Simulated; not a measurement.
`C[SiH2]C(O)O` → `[CH2]` (triplet) + `OC(O)[SiH3]`  (formal loss of a carbene)

Program: an electronic-structure code. Geometries: PBE0-D4/def2-TZVP. ΔE: electronic, gas phase. CCSD(T)/CBS adds triple-zeta CCSD(T) − MP2 to the extrapolated MP2 energy (def2 sets, frozen cores). This one scheme is used for every species. Functionals use def2-TZVPP. B3LYP here is the variant with VWN-RPA as its local correlation; programs differ in this. Triplets are unrestricted, without spin–orbit coupling. Each species was taken in one conformer, which may not be the lowest.

| level | ΔE (kJ/mol) |
| --- | --- |
| PBE0-D4 | 477.8 |
| B3LYP-D4 | 471.5 |
| B2PLYP | 469.2 |
| SCS-MP2/def2-QZVPP | 488.4 |

(1) What does CCSD(T)/CBS give? (An estimate is asked.)

Largest T1 diagnostic among the species: 0.012.

Answers

(1) The calculation gave: +479.9 kJ/mol. The listed levels differ from it by -2.1, -8.4, -10.7, 8.5 kJ/mol.

In def2-TZVPP, CCSD(T) changes the Hartree–Fock value by +139.6 kJ/mol (the triples alone add +11.4 kJ/mol) and MP2 changes it by +154.4 kJ/mol. From PBE to PBE0 (25 % exact exchange), in def2-TZVPP and without D4, ΔE moves by −7.2 kJ/mol. The D4 term adds +10.3 kJ/mol with B3LYP and +5.7 kJ/mol with PBE0; it sums over pairs of atoms, weighted by their polarisabilities, and B3LYP, whose exchange is more repulsive, gets the larger term.

CCSD(T)/CBS has its own doubt, a few kJ/mol and more with outer-core shells, so smaller differences from it don't rank the levels.

Wall times of runs on species here (3 to 13 atoms): PBE0-D4/def2-TZVPP single point (3 runs), 0.5 to 3.7 s each on 2 to 4 threads; CCSD(T)/def2-QZVPP single point, 5.5 s on 2 threads; MP2/def2-QZVPP single point (2 runs), 21 to 27 s each on 2 to 4 threads; CCSD(T)/def2-TZVPP single point (3 runs), 1 s to 2.1 min each on 2 to 4 threads. They ran on various AMD EPYC, Arm Neoverse and Intel Xeon processors. The hosts were shared with other jobs. The program was a development build.
